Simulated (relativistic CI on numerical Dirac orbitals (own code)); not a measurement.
**Ions with 24 electrons, At⁶¹⁺ to Lr⁷⁹⁺**

These numbers are calculated, not measured: Dirac-Coulomb-Breit CI, separate exchange-only KLI orbitals for each configuration, QED by a radiative potential, unscaled Slater integrals (own radial code, finite nucleus).

Configuration list (outside the closed core [Ne]): 3s²3p⁶3d⁶, 3s²3p⁶3d⁵4s, 3s²3p⁵3d⁷, 3s²3p⁴3d⁸, 3s3p⁶3d⁷, 3p⁶3d⁸, 3s²3p⁶3d⁵4p. Levels of other configurations are missing.

Energies above each ion's lowest level, in eV. Levels are followed by their leading LS label, which can pass from one level to another where the coupling changes.

| Ion | 3s²3p⁶3d⁶ ³F4 | 3s²3p⁶3d⁶ ³P2 | 3s²3p⁶3d⁶ ³P0 | 3s²3p⁶3d⁶ ⁵D3 | 3s²3p⁶3d⁶ ⁵D4 |
| --- | --- | --- | --- | --- | --- |
| At⁶¹⁺ | 0 | 9.9218 | 33.524 | 127.65 | 128.27 |
| Rn⁶²⁺ | 0 | 10.129 | 34.246 | 135.29 | 135.83 |
| Fr⁶³⁺ | 0 | 10.338 | 34.969 | 143.26 | 143.72 |
| Ra⁶⁴⁺ | 0 | 10.548 | 35.693 | 151.57 | 151.95 |
| Ac⁶⁵⁺ | 0 | 10.761 | 36.419 | 160.23 | 160.54 |
| Th⁶⁶⁺ | 0 | 10.974 | 37.146 | 169.26 | 169.48 |
| Pa⁶⁷⁺ | 0 | 11.19 | 37.875 | 178.65 | 178.8 |
| Cm⁷²⁺ | 0 | 12.292 | 41.546 | 231.58 | 231.33 |
| Bk⁷³⁺ | 0 | 12.518 | 42.287 | 243.43 | 243.1 |
| Cf⁷⁴⁺ | 0 | 12.745 | 43.031 | 255.73 | 255.33 |
| Es⁷⁵⁺ | 0 | 12.974 | 43.777 | 268.49 | 268.01 |
| Fm⁷⁶⁺ | 0 | 13.205 | 44.525 | 281.73 | 281.16 |
| Md⁷⁷⁺ | 0 | 13.437 | 45.277 | 295.45 | 294.8 |
| No⁷⁸⁺ | ? | ? | ? | ? | ? |
| Lr⁷⁹⁺ | 0 | 13.908 | 46.789 | 324.39 | 323.58 |

Question: Fill in the row of No⁷⁸⁺.

Answer: 3s²3p⁶3d⁶ ³F4 0, 3s²3p⁶3d⁶ ³P2 13.672, 3s²3p⁶3d⁶ ³P0 46.032, 3s²3p⁶3d⁶ ⁵D3 309.66, 3s²3p⁶3d⁶ ⁵D4 308.94 (eV).

The lowest level keeps the configuration 3s²3p⁶3d⁶ and J = 4 throughout.

Between Z = 100 and 103 the energy of 3s²3p⁶3d⁶ ³P2 follows a local power law Z^1.8. For orientation: electrostatic splittings inside a shell grow about linearly with the screened charge, excitations that change n as its square, and fine structure as its fourth power; written in Z itself the exponents are larger, since the screened charge grows faster in proportion.

Cost: 15 timed runs behind this took 0.51 to 0.56 s of wall time each (median 0.53 s), on one thread (processor not recorded).
